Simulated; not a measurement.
Basis sets compared for cis-MoCpI(phosphinine)(CO)2 (C12H10IMoO2P). Charge 0, multiplicity 1. Geometry PBE-D4/def2-SVP. The program on 2 threads of AMD EPYC 7R13 on a shared host and a share (18 GiB) of an NVIDIA H100 80GB HBM3; times are rough, and most runs start from earlier orbitals.

Cartesian coordinates in Å:
```
C -0.052 -2.542 -0.023
C -1.253 -1.939 -0.536
C -2.229 -1.957 0.502
C -1.649 -2.555 1.666
C -0.301 -2.937 1.340
C -0.691 1.962 -1.391
C -0.178 2.778 -2.404
C 1.194 2.961 -2.652
C 2.192 2.317 -1.900
C 1.931 1.433 -0.846
C 1.583 -0.614 1.551
C -0.173 -0.248 3.189
I -2.366 1.313 1.753
Mo -0.346 -0.666 1.263
O 2.742 -0.623 1.733
O -0.042 -0.090 4.336
P 0.322 1.056 -0.302
H 0.871 -2.716 -0.589
H -1.397 -1.540 -1.548
H -3.238 -1.534 0.439
H -2.158 -2.718 2.623
H 0.395 -3.472 1.997
H -1.777 1.891 -1.230
H -0.898 3.317 -3.043
H 1.499 3.635 -3.466
H 3.246 2.517 -2.154
H 2.773 0.971 -0.308
```

In the def2 sets I, Mo take a core potential; there is no spin–orbit coupling. Single mean-field runs in def2-TZVP are fitted with def2-universal-jkfit. The restricted singlet is unstable towards broken spin symmetry in Hartree–Fock (as tested in another run); at PBE-D4/def2-SVP, PBE0-D4/def2-SVP, PBE0-D4/def2-TZVP this wasn't settled. No other spin state of charge 0 was run.

Binding counts from free atoms (C triplet, I doublet, Mo septet, O triplet, P quartet, H doublet) in the same basis, without a counterpoise term.

| level | functions | energy (Eh) | HOMO (eV) | LUMO (eV) | binding per atom (eV) | wall time |
| --- | --- | --- | --- | --- | --- | --- |
| PBE-D4/def2-SVP | 321 | -1319.7545 | -4.87 | -2.84 | 5.22 | 4.6 s |
| PBE0-D4/def2-SVP | 321 | -1319.7786 | -5.84 | -2.13 | 5.05 | 5.5 s |

(1) Estimate the rows for PBE-D4/def2-TZVP (with forces), PBE0-D4/def2-TZVP.

Answers

(1) 
```json
{"level": "PBE-D4/def2-TZVP (with forces)", "functions": "621", "energy (Eh)": "-1320.5756", "HOMO (eV)": "-4.97", "LUMO (eV)": "-2.94", "binding per atom (eV)": "5.16", "wall time": "7 s"}
{"level": "PBE0-D4/def2-TZVP", "functions": "621", "energy (Eh)": "-1320.5945", "HOMO (eV)": "-5.88", "LUMO (eV)": "-2.18", "binding per atom (eV)": "4.99", "wall time": "5.5 s"}
```
